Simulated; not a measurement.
Hg, 80 electrons, occupied as [Hg] (the NIST ground configuration).

Method: scalar-relativistic Kohn-Sham, OLYP, spin-unpolarised, spherical densities, point nucleus; computed with a radial shooting solver on a logarithmic mesh with Libxc functionals.

Energy parts (eV):
| part | energy |
|---|---|
| total | -534148.21 |
| kinetic | 599780.26 |
| electron-nucleus | -1330842.48 |
| Hartree | 207184.89 |
| exchange-correlation | -10270.88 |

Orbitals (lengths in bohr, moments of r in powers of bohr; <r^-3> diverges for s and p1/2; r(max) is where P^2 peaks):
orbital  occ.  eigenvalue (eV)   r(max)  <r^-3>       <r^4>
1s          2        -83180.20  0.01022       -   3.990e-07
2s          2        -14749.54  0.05913       -  0.00005816
2p          6        -12718.22  0.04906   26790  0.00004759
3s          2        -3501.338   0.1667       -    0.002097
3p          6        -2914.555   0.1664    6159    0.002317
3d         10        -2298.522   0.1354   760.0    0.001778
4s          2        -770.0026   0.3755       -     0.04657
4p          6        -577.5933   0.3957    1495     0.06240
4d         10        -349.6857   0.4025   161.9     0.08537
4f         14         -96.7259   0.3659   31.87      0.1581
5s          2        -118.3769   0.8268       -       1.201
5p          6         -66.6455   0.9275   260.6       2.251
5d         10          -9.8628    1.161   15.60       13.81
6s          2          -6.5124    2.190       -       127.2

The highest occupied level is 6s at -6.512 eV. Summed over all electrons, <r^2> = 61.15 bohr^2, which gives a Langevin (diamagnetic) susceptibility term of -48.4 x 10^-6 cm^3/mol.

Timing: the calculation behind this needed 0.22 s on one thread (processor not recorded).
